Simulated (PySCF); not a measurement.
C4H14AlNSi, singlet, at a GFN2-xTB geometry (such geometries of metal compounds can be far from the true shape), atoms displaced at random by about 0.03 Å a coordinate.

Here is a job for PySCF.
```python
from pyscf import gto, scf, dft

mol = gto.M(
    atom='''
Si    1.34293372    1.03848974    0.77614234
C     2.99427898    0.93351828   -0.22148471
N     0.33114136   -0.33717609    0.32993656
C     0.91434100   -1.64487980    0.59977466
Al   -1.35053692   -0.29453019   -0.37053974
C    -2.15310051   -1.94826080   -1.04152356
C    -2.29510452    1.50605860   -0.46539407
H     1.58912838    0.97141179    2.14934881
H     0.58550025    2.29016964    0.45131937
H     2.83655357    0.92008567   -1.26579915
H     3.65292269    0.07893510    0.12635863
H     3.56072579    1.86183514    0.02970549
H     1.76877293   -1.78354288    0.00416815
H     0.23329722   -2.40850846    0.26383614
H     1.18166441   -1.80354076    1.60008428
H    -2.47679142   -2.66698072   -0.32548511
H    -1.54137434   -2.52232528   -1.76507192
H    -3.07124483   -1.71464542   -1.63328442
H    -1.90712551    2.14578014   -1.14690526
H    -2.31638172    1.96055999    0.62077876
H    -3.36232423    1.31797707   -0.73206696
''',
    basis='sto-3g',
    verbose=4,
)

mf = dft.RKS(mol)
mf.xc = 'tpss'
mf.kernel()
g = mf.nuc_grad_method()
grad = g.kernel()
```

Q: What number of basis functions does TPSS/STO-3G, gradient (PySCF) give?

A: 57

Q: Predict the HOMO energy from TPSS/STO-3G, gradient.

A: -1.77 eV

Q: What is the computed dipole moment (TPSS/STO-3G, gradient)?

A: 0.53 D

Q: What HOMO-LUMO gap does TPSS/STO-3G, gradient give?

A: 5.97 eV

Q: What Mulliken (on the basis functions themselves) charges in atom order does TPSS/STO-3G, gradient give?

A: Si1 0.72, C2 -0.36, N3 -0.57, C4 -0.17, Al5 0.90, C6 -0.43, C7 -0.41, H8 -0.15, H9 -0.13, H10 0.07, H11 0.05, H12 0.05, H13 0.07, H14 0.07, H15 0.07, H16 0.05, H17 0.04, H18 0.03, H19 0.06, H20 0.02, H21 0.03

Q: Roughly what does it cost on one core?

A: around 30 core-seconds (rough).
